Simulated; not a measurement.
Input (SVWN5/def2-TZVPD):

Input:
```yaml
crystal:
  periodic: [false, false, false]
  atoms:
    - {symbol: Sn, position_ang: [0.00624545, 0.00001533, 0.04778301]}
    - {symbol: H, position_ang: [-0.14809190, -1.26562731, -1.19522083]}
    - {symbol: H, position_ang: [-0.16418077, 1.26486076, -1.19392983]}
basis:
  gaussian:
    orbitals: def2-TZVPD
hamiltonian:
  xc: {name: SVWN5}
magnetization: {spin_polarized: true, initial_magnetization: 2}
```

End of the output:

```
integrals: 0.01 GiB planned
506 factors; their error is unknown
mean field: 0.17 GiB planned
mean field evaluation 1: about -5850.6968 eV, gradient 1.3e1 eV
mean field evaluation 2: about -5849.6580 eV, gradient 1.9e1 eV
mean field evaluation 4: about -5851.5387 eV, gradient 1.4e-1 eV
mean field evaluation 8: about -5851.5376 eV, gradient 2.1e-2 eV
mean field evaluation 16: about -5851.5331 eV, gradient 1.2e-5 eV
mean field -5851.53307149 eV, -215.0398740658 hartree, gradient 5.6e-6 eV, S^2 2.001115; 3 other end points of the search recorded, 0 dependent functions left out
reference -5851.53310614 eV, -215.0398753390 hartree; 13, 11 occupied and 61, 63 virtual orbitals, 506 factors
Total energy: -5851.53310614 eV, -215.0398753390 hartree
```

This state (charge 0, triplet) is run at the relaxed geometry of the species with charge 0 and multiplicity 1, and is a spin state other than that species' own.
